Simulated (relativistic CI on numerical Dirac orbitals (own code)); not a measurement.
## Th16+: computed level list

Method of calculation: Dirac-Coulomb-Breit CI, KLI orbitals optimised for each configuration, model QED (radiative potential, 1s self-energy scaled to tabulated hydrogen-like ionisation energies), unscaled Slater integrals (own radial code, finite nucleus).

Configurations in the expansion (outside the closed core [Kr] 4d10 4f14): 5s2.5p6.5d6, 5s2.5p6.5d5.5f, 5s2.5p5.5d7, 5s2.5p6.5d5.6s, 5s2.5p6.5d5.5g, 5s2.5p6.5d5.6p, 5s.5p6.5d7, 5s2.5p5.5d6.5f, 5s2.5p6.5d4.5f.6s, 5s2.5p6.5d4.6s.6p, 5s2.5p5.5d6.5g, 5s.5p6.5d6.5f, 5s2.5p6.5d5.7s, 5s2.5p6.5d5.8s, 5s2.5p6.5d4.6s2, 5s2.5p6.5d3.5f.6s2, 5s2.5p6.5d3.5g.6s2, 5s2.5p6.5d3.6s2.6p, 5p6.5d8, 5p5.5d9, 5s.5p6.5d5.6s2, 5s.5p6.5d4.5f.6s2, 5s.5p6.5d4.5g.6s2, 5s.5p6.5d4.6s2.6p. Double excitations out of closed p, d and f shells are left out; levels of such configurations are missing from the list, as are those of other unlisted configurations, and high levels can miss mixing partners. These lack a partner that the ground configuration has and come out too high: 5s2.5p5.5d6.5f, 5s2.5p5.5d6.5g.

The lowest level is 5s2.5p6.5d6 5D_4, with 44 % of that term; Hund's rules for 5s2.5p6.5d6 give 5D with J = 4, in agreement.

```csv
No.,Configuration,Term,J,E (cm⁻¹),%,Next component (%),Lifetime (s),jj configuration (%)
1,5s2.5p6.5d6,5D,4,0,44,35 3F,,5d5/2^2 (90)
2,5s2.5p6.5d6,3P,2,13311,40,21 5D,2.82e+02,5d5/2^2 (91)
3,5s2.5p6.5d6,3P,0,40372,42,32 5D,2.60e+00,5d5/2^2 (74)
4,5s2.5p6.5d6,5D,3,49526,73,17 3F,2.96e-04,5d3/2^3 5d5/2^3 (91)
5,5s2.5p6.5d6,5D,4,55927,37,24 3H,2.71e-04,5d3/2^3 5d5/2^3 (89)
6,5s2.5p6.5d6,5D,1,58393,58,27 3P,2.90e-04,5d3/2^3 5d5/2^3 (92)
7,5s2.5p6.5d6,3G,5,69018,57,42 3H,1.21e-03,5d3/2^3 5d5/2^3 (98)
8,5s2.5p6.5d6,3H,6,69405,70,29 1I,5.25e+00,5d3/2^3 5d5/2^3 (98)
9,5s2.5p6.5d6,3F,2,80576,51,25 1D,3.49e-04,5d3/2^3 5d5/2^3 (90)
10,5s2.5p6.5d6,3G,3,82434,31,27 3F,3.98e-04,5d3/2^3 5d5/2^3 (94)
11,5s2.5p6.5d6,3P,0,100748,82,12 1S,1.17e-03,5d3/2^3 5d5/2^3 (69)
12,5s2.5p6.5d6,3D,2,101303,33,29 5D,3.41e-04,5d3/2^3 5d5/2^3 (61)
13,5s2.5p6.5d6,3P,1,103148,47,43 3D,4.63e-04,5d3/2^3 5d5/2^3 (89)
14,5s2.5p6.5d6,3G,4,104402,38,33 1G,2.16e-03,5d3/2^3 5d5/2^3 (85)
15,5s2.5p6.5d6,3F,3,110905,52,34 1F,4.88e-04,5d3/2^3 5d5/2^3 (97)
16,5s2.5p6.5d6,3P,2,116581,41,34 5D,1.19e-04,5d3/2^2 5d5/2^4 (77)
17,5s2.5p6.5d6,5D,0,122510,51,46 1S,8.90e-05,5d3/2^2 5d5/2^4 (86)
18,5s2.5p6.5d6,3F,4,125983,41,39 3H,1.12e-04,5d3/2^2 5d5/2^4 (95)
19,5s2.5p6.5d6,3H,5,132077,57,42 3G,2.23e-04,5d3/2^2 5d5/2^4 (98)
20,5s2.5p6.5d6,3D,3,132405,30,22 1F,1.30e-04,5d3/2^2 5d5/2^4 (85)
21,5s2.5p6.5d6,1I,6,139039,70,29 3H,3.16e-04,5d3/2^2 5d5/2^4 (98)
22,5s2.5p6.5d6,3G,3,142095,45,41 3F,1.96e-04,5d3/2^2 5d5/2^4 (95)
23,5s2.5p6.5d6,3P,1,150166,55,41 3D,1.61e-04,5d3/2^2 5d5/2^4 (87)
24,5s2.5p6.5d6,1G,4,153976,58,20 3F,2.11e-04,5d3/2^2 5d5/2^4 (88)
25,5s2.5p6.5d6,1D,2,155393,35,31 3F,1.77e-04,5d3/2^2 5d5/2^4 (88)
26,5s2.5p6.5d6,3F,2,176487,72,15 3P,1.07e-04,5d3/2^2 5d5/2^4 (94)
27,5s2.5p6.5d6,3F,4,180547,66,23 1G,1.48e-04,5d3/2^2 5d5/2^4 (91)
28,5s2.5p6.5d6,3P,1,191776,69,30 5D,4.47e-05,5d3/2 5d5/2^5 (94)
29,5s2.5p6.5d6,1D,2,214390,79,11 3P,1.50e-04,5d3/2^2 5d5/2^4 (91)
30,5s2.5p6.5d6,1G,4,215026,51,18 3F,6.47e-05,5d3/2 5d5/2^5 (87)
31,5s2.5p6.5d6,3P,2,223829,37,30 1D,6.98e-05,5d3/2 5d5/2^5 (89)
32,5s2.5p6.5d6,3F,3,225479,43,26 1F,8.01e-05,5d3/2 5d5/2^5 (93)
33,5s2.5p6.5d6,1S,0,235276,61,32 3P,8.29e-05,5d3/2^2 5d5/2^4 (63)
34,5s2.5p6.5d6,1S,0,290845,54,40 3P,3.25e-05,5d5/2^6 (68)
35,5s2.5p6.5d5.6s,7S,3,672179,33,32 5P,5.06e-07,5d5/2 6s (74)
36,5s2.5p6.5d5.6s,3P,2,687815,20,18 3F,1.57e-07,5d5/2 6s (92)
37,5s2.5p6.5d5.6s,7S,3,718099,35,18 3F,3.39e-07,5d3/2^3 5d5/2^2 6s (63)
38,5s2.5p6.5d5.6s,5S,2,730061,36,27 5G,1.48e-07,5d3/2^3 5d5/2^2 6s (92)
39,5s2.5p6.5d5.6s,5G,4,740742,33,23 5D,3.21e-07,5d3/2^3 5d5/2^2 6s (97)
40,5s2.5p6.5d5.6s,5D,2,745033,37,27 5P,2.33e-07,5d3/2^3 5d5/2^2 6s (92)
41,5s2.5p6.5d5.6s,5G,6,745604,48,36 3H,2.67e-07,5d3/2^3 5d5/2^2 6s (93)
42,5s2.5p6.5d5.6s,5D,1,747608,35,23 5P,2.75e-07,5d3/2^3 5d5/2^2 6s (93)
43,5s2.5p6.5d5.6s,5G,5,748931,43,22 3H,3.14e-07,5d3/2^3 5d5/2^2 6s (91)
44,5s2.5p6.5d5.6s,5G,3,750543,33,16 3F,1.68e-07,5d3/2^3 5d5/2^2 6s (88)
45,5s2.5p6.5d5.6s,5D,3,757268,37,17 3D,2.33e-07,5d3/2^3 5d5/2^2 6s (86)
46,5s2.5p6.5d5.6s,3G,5,758750,39,26 1H,1.47e-07,5d3/2^3 5d5/2^2 6s (97)
47,5s2.5p6.5d5.6s,3G,4,762797,39,18 3F,1.52e-07,5d3/2^3 5d5/2^2 6s (91)
48,5s2.5p6.5d5.6s,5P,1,764355,31,22 3D,1.69e-07,5d3/2^3 5d5/2^2 6s (85)
49,5s2.5p6.5d5.6s,3D,2,765577,36,20 3F,1.52e-07,5d3/2^3 5d5/2^2 6s (81)
50,5s2.5p6.5d5.6s,3F,4,768892,40,21 5F,2.08e-07,5d3/2^3 5d5/2^2 6s (89)
51,5s2.5p6.5d5.6s,5D,0,769683,43,42 3P,1.57e-07,5d3/2^3 5d5/2^2 6s (75)
52,5s2.5p6.5d5.6s,3G,3,775238,34,27 3F,1.73e-07,5d3/2^3 5d5/2^2 6s (92)
53,5s2.5p5.5d7,5G°,6,780670,74,21 3H°,1.67e-09,5p3/2^3 5d5/2^3 (87)
54,5s2.5p6.5d5.6s,3D,3,786786,33,16 7S,1.94e-07,5d3/2^2 5d5/2^3 6s (63)
55,5s2.5p6.5d5.6s,3D,1,788985,53,25 5F,2.59e-07,5d3/2^3 5d5/2^2 6s (70)
56,5s2.5p6.5d5.6s,3D,2,792079,48,14 5D,1.90e-07,5d3/2^3 5d5/2^2 6s (54)
57,5s2.5p5.5d7,5F°,5,793082,39,37 3G°,4.87e-10,5p3/2^3 5d5/2^3 (85)
58,5s2.5p5.5d7,3D°,3,794914,52,13 3F°,7.08e-10,5p3/2^3 5d5/2^3 (84)
59,5s2.5p6.5d5.6s,1D,2,795576,31,19 5S,1.43e-07,5d3/2^2 5d5/2^3 6s (69)
60,5s2.5p6.5d5.6s,5D,4,797364,44,25 5G,2.33e-07,5d3/2^2 5d5/2^3 6s (90)
61,5s2.5p5.5d7,3P°,0,798015,55,34 1S°,1.83e-09,5p3/2^3 5d5/2^3 (93)
62,5s2.5p6.5d5.6s,3I,6,801181,47,38 5G,2.30e-07,5d3/2^2 5d5/2^3 6s (94)
63,5s2.5p6.5d5.6s,5G,5,801555,46,29 3G,2.83e-07,5d3/2^2 5d5/2^3 6s (90)
64,5s2.5p5.5d7,3P°,2,808442,26,20 3D°,3.83e-10,5p3/2^3 5d5/2^3 (70)
65,5s2.5p6.5d5.6s,3D,3,808772,43,24 3G,1.31e-07,5d3/2^2 5d5/2^3 6s (93)
66,5s2.5p5.5d7,5D°,4,808787,26,24 3F°,3.53e-10,5p3/2^3 5d5/2^3 (58)
67,5s2.5p6.5d5.6s,5D,0,810477,55,24 3P,1.72e-07,5d3/2^2 5d5/2^3 6s (86)
68,5s2.5p6.5d5.6s,5D,1,811035,33,25 3D,1.85e-07,5d3/2^2 5d5/2^3 6s (92)
69,5s2.5p6.5d5.6s,3G,5,811775,62,35 3I,1.34e-07,5d3/2^2 5d5/2^3 6s (99)
70,5s2.5p6.5d5.6s,3I,7,812200,100,,2.07e-07,5d3/2^2 5d5/2^3 6s (100)
```

Energies count from the lowest computed level; ° marks odd parity; lifetimes are radiative, by E1, M1, E2, M2, E3 decay to levels of this space only. Filled j subshells are mostly left out of the jj labels.

The mean weight of the leading LS term, summed over parents, in these 70 levels is 47 %, and that of the leading jj configuration (from the same eigenvectors) 86 %, so jj coupling describes them better and the LS labels are nominal.

At this charge energies of transitions that change n are usually good to better than 1 %, and those within a shell (Δn = 0) to a few per cent. Terms inside the open d or f shell come out 10 to 20 % too wide with unscaled integrals.

LS names give the leading component of a level, which can be under half, so a name can repeat, a term be missing and a line seem to break the LS rules.

The run behind this needed 15 s of wall time on one thread of Arm Neoverse V1. The host was shared, so the time is rough.
